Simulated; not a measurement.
Gas-phase electronic energies from the program, PBE0-D4/def2-TZVP geometries. CBS: MP2 limit from def2 TZ/QZ plus the TZ coupled-cluster correction, frozen cores. This one scheme is used for every species. Scalar relativity is left out up to krypton. Each species was taken in one conformer, which may not be the lowest. Close contacts that the SMILES don't draw, and that count in the energies: Zn···N 2.48 Å in `NC[CH2][ZnH]`.

`NC[CH2][ZnH]` + CH₃OH → `C[O][ZnH]` + `CCN`  (ligand exchange at a Zn–C bond)

```
       species  SCS-MP2/def2-TZVPP energy (Eh)
`NC[CH2][ZnH]`                     -1913.11604
         CH₃OH                      -115.52242
   `C[O][ZnH]`                     -1893.76865
         `CCN`                      -134.89076
```

Task: Work out ΔE.

Result: ΔE = (-1893.76865) + (-134.89076) − (-1913.11604) − (-115.52242) = -0.02095 Eh = -13.1 kcal/mol. CCSD(T)/CBS gives -12.5 kcal/mol.

Task: What do rigid-rotor, harmonic-oscillator terms from PBE0-D4/def2-TZVP frequencies (298.15 K, 1 bar) make of the CCSD(T)/CBS value? (Best estimate.)

Result: Computed: ΔZPE = +0.1 kcal/mol, ΔH = -12.3 kcal/mol, ΔS = 12 J/(mol·K), ΔG = -13.2 kcal/mol.

Largest T1 diagnostic among the species: 0.017.

From BLYP to BHLYP (50 % exact exchange), in def2-TZVPP and without D4, ΔE moves by +1.1 kcal/mol. Leaving LDA and LC-ωPBE aside and taking each functional with its dispersion term where it has one, the values, not all of them listed here, spread over 3.2 kcal/mol, from BLYP-D4 to PBE0-D4. LDA lies +2.5 kcal/mol from PBE without D4.

Wall-clock times of runs on species here (6 to 11 atoms): BLYP-D4/def2-TZVPP single point (4 runs), 0.95 to 2.7 s each; LC-wPBE/def2-TZVPP single point (2 runs), 1.7 to 3.7 s each; PBE0-D4/def2-TZVP relaxation (4 runs), 6 to 35 s each; PBE0-D4/def2-TZVP vibrational analysis (4 runs), 29 s to 2.6 min each. They ran on 2 to 4 threads of AMD EPYC 7R13 or virtual AMD Turin (where recorded). Some hosts were shared, and the program was a development build.
